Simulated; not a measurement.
Reactions of C6H16Sn (`C[CH](C)[SnH2][CH](C)C`).

Program: an electronic-structure code. Geometries: PBE0-D4/def2-TZVP. ΔE: electronic, gas phase. CCSD(T)/CBS is the MP2 limit (def2-TZVPP, def2-QZVPP) plus CCSD(T) − MP2 in def2-TZVPP, frozen cores. This one scheme is used for every species, atoms too. For atomizations the MP2-based limit and the directly extrapolated one differ by several kJ/mol either way, and by 10 to 25 for some Ge, Se and Sn compounds, so smaller differences from it don't rank the levels. Functionals use def2-TZVPP. No spin–orbit coupling; open shells (•) take unrestricted orbitals. Spin–orbit coupling would lower the free atoms: a little for C; strongly for Sn. def2 core potentials past Kr. For Sn outer-core shells are correlated without core-valence functions, so the limit isn't a true one: a few kJ/mol of doubt a bond, and 10 to 20 or more in all where bonds break to atoms. One conformer a species, not always the lowest.

```
                                                                                   reaction  CCSD(T)/CBS(def2) (kcal/mol)
         `C[CH](C)[SnH2][CH](C)C` + `C=CCN[SiH3]` → `C[CH](C)[SnH3]` + `C=CCN([SiH3])C(C)C`                           9.8
                                              `C[CH](C)[SnH2][CH](C)C` → 6 C• + 16 H• + Sn•                        2038.5
                   `C[CH](C)[SnH2][CH](C)C` + `CC(=O)O` → `CC(=O)OC(C)C` + `C[CH](C)[SnH3]`                             ?
                         `C[CH](C)[SnH2][CH](C)C` + `CCC` → `C[CH](C)[SnH3]` + `CC(C)C(C)C`                             ?
                                       `C[CH](C)[SnH2][CH](C)C` → `C[CH](C)[SnH3]` + `C=CC`                          27.6
`C[CH](C)[SnH2][CH](C)C` + `CC(C)C(C)C(C)C` → `C[CH](C)[SnH]([CH](C)C)[CH](C)C` + `CCC(C)C`                             ?
                     `C[CH](C)[SnH2][CH](C)C` + `CC(C)N` → `CC(C)NC(C)C` + `C[CH](C)[SnH3]`                           8.2
                     `C[CH](C)[SnH2][CH](C)C` + `O[SiH]` → `CC(C)O[SiH]` + `C[CH](C)[SnH3]`                           9.9
                                   `C[CH](C)[SnH2][CH](C)C` + H₂ → `C[CH](C)[SnH3]` + `CCC`                          -9.4
                                     `C[CH](C)[SnH2][CH](C)C` → `C[CH2][SnH]([CH2]C)[CH2]C`                          -5.6
```

**Question.** Fill in the missing values. (Best estimate.)

**Answer.** The program gave: `C[CH](C)[SnH2][CH](C)C` + `CC(=O)O` → `CC(=O)OC(C)C` + `C[CH](C)[SnH3]`: +8.5 kcal/mol; `C[CH](C)[SnH2][CH](C)C` + `CCC` → `C[CH](C)[SnH3]` + `CC(C)C(C)C`: +3.1 kcal/mol; `C[CH](C)[SnH2][CH](C)C` + `CC(C)C(C)C(C)C` → `C[CH](C)[SnH]([CH](C)C)[CH](C)C` + `CCC(C)C`: -6.5 kcal/mol.

Largest T1 diagnostic: 0.016, for `O[SiH]`.

Wall-clock times of runs on species here (2 to 32 atoms): PBE0-D4/def2-TZVPP single point (18 runs), 0.05 to 21 s each on 2 to 11 threads, plus one NVIDIA H100 GPU for 9 of the runs; CCSD(T)/def2-QZVPP single point (2 runs), 0.15 to 8.5 s each on 2 to 4 threads; MP2/def2-QZVPP single point (16 runs), 5 to 49 s each on 2 to 11 threads, plus one NVIDIA H100 GPU for 9 of the runs; PBE0-D4/def2-TZVP relaxation (18 runs), 0.15 to 67 s each on 2 to 11 threads, plus one NVIDIA H100 GPU for 9 of the runs; CCSD(T)/def2-TZVPP single point (18 runs), 0.1 s to 5.4 min each on 2 to 11 threads, plus one NVIDIA H100 GPU for 9 of the runs; PBE0-D4/def2-TZVP vibrational analysis (9 runs), 0.15 s to 4.2 min each on 2 to 4 threads. They ran on various AMD EPYC and Arm Neoverse processors (where recorded). Some hosts and some GPUs were shared, so the times are rough. The program was a development build.
